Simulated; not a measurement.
Reactions of `F[SiH2][SiH2]Cl`.

Computed with an electronic-structure code on PBE0-D4/def2-TZVP structures; ΔE is electronic, products minus reactants. CCSD(T)/CBS adds triple-zeta CCSD(T) − MP2 to the extrapolated MP2 energy (def2 sets, frozen cores). Small cases extrapolate CCSD(T) itself. Open shells (•) are unrestricted, without spin–orbit coupling. Spin–orbit coupling would lower the free atoms: a little for F. Each species was taken in one conformer, which may not be the lowest.

| reaction | HF/CBS(def2) (eV) | CCSD(T)/CBS(def2) (eV) |
| --- | --- | --- |
| `F[SiH2][SiH2]Cl` + H–F → `F[SiH2][SiH2]F` + HCl | -0.44 | -0.25 |
| `F[SiH2][SiH2]Cl` + `C[SiH3]` → `C[SiH2][SiH2][SiH2]F` + HCl | 1.12 | 0.83 |
| `F[SiH2][SiH2]Cl` + NH₃ → `N[SiH2][SiH2]Cl` + H–F | 0.98 | 0.79 |
| `F[SiH2][SiH2]Cl` + `CC=N` → `C/C=N\[SiH2]Cl` + `F[SiH3]` | -0.72 | -0.61 |
| `F[SiH2][SiH2]Cl` + NH₃ → `N[SiH2][SiH2]F` + HCl | 0.55 | 0.55 |
| `F[SiH2][SiH2]Cl` + H₂O → `O[SiH2][SiH2]Cl` + H–F | 0.51 | 0.40 |
| `F[SiH2][SiH2]Cl` → `F[SiH2]Cl` + `[SiH2]` | 1.98 | 2.23 |
| `F[SiH2][SiH2]Cl` + `O[SiH](F)S` → `O[SiH](F)S[SiH2]Cl` + `F[SiH3]` | -0.80 | -0.82 |
| `F[SiH2][SiH2]Cl` + PH₃ → `F[SiH2]P` + `[SiH3]Cl` | -0.32 | -0.30 |
| `F[SiH2][SiH2]Cl` → F• + `[SiH2][SiH2]Cl`• | 4.82 | 6.48 |

Largest T1 diagnostic: 0.014, for `[SiH2]`.

Extrapolated directly: `F[SiH2][SiH2]Cl` + H–F → `F[SiH2][SiH2]F` + HCl; `F[SiH2][SiH2]Cl` → `F[SiH2]Cl` + `[SiH2]`.

Wall-clock times of runs on species here (2 to 14 atoms): PBE0-D4/def2-TZVP vibrational analysis (17 runs), 0.8 s to 3.3 min each on 2 to 4 threads; PBE0-D4/def2-TZVP relaxation (22 runs), 0.65 to 70 s each on 2 to 4 threads, plus one NVIDIA H100 GPU for 2 of the runs. They ran on various AMD EPYC and Arm Neoverse processors (where recorded). Some hosts and some GPUs were shared, and the program was a development build.
